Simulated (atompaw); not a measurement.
## Cutoff test, plutonium, PAW (atompaw)

```json
{
  "Element": "plutonium",
  "Generator": "atompaw 4.2.0.5",
  "Type": "PAW",
  "Functional": "PBEsol",
  "Relativity": "scalar-relativistic",
  "Frozen core": "[Xe] 4f14 5d10",
  "Valence charge": "16",
  "Reference configuration": "5f5 6s2 6p6 6d1 7s2 7p0",
  "Partial waves": "6s (bound): rc 1.80 bohr; 7s (bound): rc 3.00 bohr; 6p (bound): rc 2.20 bohr; 7p (bound, empty): rc 3.00 bohr; 6d (bound): rc 3.00 bohr; 6d channel at 0.45 Ry: rc 3.00 bohr; 5f (bound): rc 1.55 bohr; 5f channel at 1.45 Ry: rc 3.00 bohr",
  "Local potential": "troulliermartins scheme with l = 4 at 0 Ry, radius 2.80 bohr",
  "Core correction": "smooth core density matched at 2.55 bohr",
  "Augmentation charge": "sinc compensation charge, radius 2.35 bohr; PAW radius 3.00 bohr; waves and projectors: custom polynom2 7 10 vanderbiltortho"
}
```

The pseudo-atom Hamiltonian at the reference potential is diagonalised in spherical Bessel functions j_l(qr) that vanish at 20 bohr, with q² up to the cutoff. All-electron valence levels (Ry): 6s -3.8265, 7s -0.3240, 6p -1.8160, 7p -0.0808, 6d -0.1625, 5f -0.3799.

Problem. How do the lowest levels (Ry) of each channel move with the cutoff, and are there ghosts?

Solution.

```tsv
cutoff (Ry)	s #1	s #2	s #3	p #1	p #2	d #1	f #1	Σ f·Δε (mRy)
8	-3.8170	-0.3237	0.0012	-1.7846	-0.0797	-0.1489	0.0971	2600.7
18	-3.8263	-0.3240	0.0011	-1.8154	-0.0807	-0.1612	0.0943	2370.7
35	-3.8265	-0.3240	0.0011	-1.8159	-0.0808	-0.1623	-0.3434	177.3
55	-3.8265	-0.3240	0.0011	-1.8159	-0.0808	-0.1625	-0.3549	119.6
90	-3.8265	-0.3240	0.0011	-1.8160	-0.0808	-0.1625	-0.3609	89.3
140	-3.8265	-0.3240	0.0011	-1.8160	-0.0808	-0.1625	-0.3635	76.4
230	-3.8265	-0.3240	0.0011	-1.8160	-0.0808	-0.1625	-0.3746	20.9
400	-3.8265	-0.3240	0.0011	-1.8160	-0.0808	-0.1625	-0.3788	0.0
```

Result: no extra level below or beside the all-electron valence levels (s, p, d, f tested); 10 mRy is reached at 300 Ry and 1 mRy at over 300 Ry.

Cost: the atompaw run behind this needed 26 s of wall time on one thread (processor not recorded).
